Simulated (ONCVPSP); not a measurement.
# PBE ONCV dataset for Ir (Z = 77), scalar-relativistic all-electron reference.

Input for ONCVPSP 4.0.1:

```
# ATOM AND REFERENCE CONFIGURATION
# atsym  z   nc   nv     iexc    psfile
  Ir 77.00   10    4        4      upf
#
#   n    l    f
    1    0    2.00
    2    0    2.00
    2    1    6.00
    3    0    2.00
    3    1    6.00
    3    2   10.00
    4    0    2.00
    4    1    6.00
    4    2   10.00
    4    3   14.00
    5    0    2.00
    5    1    6.00
    5    2    7.00
    6    0    1.50
#
# PSEUDOPOTENTIAL AND OPTIMIZATION
# lmax
    2
#
#   l,   rc,      ep,       ncon, nbas, qcut
    0    1.25    0.00    4    9    7.40
    1    1.80    0.00    4    6    9.00
    2    2.00    0.00    4    9    6.80
#
# LOCAL POTENTIAL
# lloc, lpopt,  rc(5),   dvloc0
    4    5    1.15    0.00
#
# VANDERBILT-KLEINMAN-BYLANDER PROJECTORs
# l, nproj, debl
    0    2    1.60
    1    2    0.70
    2    1    1.00
#
# MODEL CORE CHARGE
# icmod, fcfact, rcfact
    1    0.30    0.00
#
# LOG DERIVATIVE ANALYSIS
# epsh1, epsh2, depsh
   -5.00    5.00    0.04
#
# OUTPUT GRID
# rlmax, drl
    6.00    0.01
#
# TEST CONFIGURATIONS
# ncnf
    4
# nvcnf
#   n    l    f
    4
    5    0    2.00
    5    1    6.00
    5    2    7.00
    6    0    2.00
#
    4
    5    0    2.00
    5    1    6.00
    5    2    7.00
    6    0    1.00
#
    4
    5    0    2.00
    5    1    6.00
    5    2    7.00
    6    0    0.00
#
    4
    5    0    1.00
    5    1    6.00
    5    2    7.00
    6    0    2.00
#
```

Command:

```bash
oncvpsp.x < Ir.dat > Ir.out
```

The program printed (shortened: citation, most of the input echo, consistency checks and plot data are left out):

```
ONCVPSP  (Optimized Norm-Conservinng Vanderbilt PSeudopotential)
scalar-relativistic version 4.0.1

test_data: must have ncon+3 <= nbas <= ncon+5, l=   1
 for nproj=2
ERROR: test_data found   1 ERROR; stopping
```

The run stopped because the input breaks a rule of the program on the basis size: nbas must lie between ncon + 3 and ncon + 5.

The run took about 0.01 s on one core of a shared server CPU.
